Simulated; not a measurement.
Results of a calculation; reference values are marked as such.
Effect of the nuclear size on the dubnium ion Db11+, [Rn] 5f8. Level of theory: Dirac Kohn-Sham, BLYP, spin-unpolarised, spherical densities, finite nucleus; open shells are shared between the two j in proportion to 2j + 1; Fermi nuclear charge, rms radius 5.96 fm (a radial shooting solver on a logarithmic mesh with Libxc functionals). The rms radius is varied about that value; shifts are against it.

| rms radius (fm) | total energy shift (eV) | density at nucleus (e/bohr^3) | 1s1/2 shift (meV) | 2s1/2 shift (meV) | 5p1/2 shift (meV) | 6s1/2 shift (meV) | 6p1/2 shift (meV) | 6p3/2 shift (meV) | 7s1/2 (empty) shift (meV) |
|---|---|---|---|---|---|---|---|---|---|
| 5.1553 | -335 | 2.105e+07 | -123000 | -24200 | -54.3 | -122 | -11.5 | 8.19 | -38.9 |
| 5.6202 | -143 | 1.967e+07 | -52600 | -10300 | -23.2 | -51.8 | -4.91 | 3.49 | -16.6 |
| 5.9599 | 0 | 1.879e+07 | 0.000 | 0.000 | 0.000 | 0.000 | 0.000 | 0.000 | 0.000 |
| 6.3592 | 170 | 1.786e+07 | 62700 | 12300 | 27.8 | 61.7 | 5.88 | -4.16 | 19.7 |
| 6.9194 | 413 | 1.671e+07 | 152000 | 29700 | 67.5 | 150 | 14.3 | -10.1 | 47.9 |

Slopes of the eigenvalues against <r^2> in GHz/fm^2, as finite differences over the two radii next to the reference (eigenvalue slopes, not the field-shift constants of lines): 1s1/2 3150000, 2s1/2 616000, 5p1/2 1390, 6s1/2 3100, 6p1/2 295, 6p3/2 -209, 7s1/2 (empty) 992.

Run times: 5 timed runs behind this needed 0.22 s of wall time each, on one thread (processor not recorded).
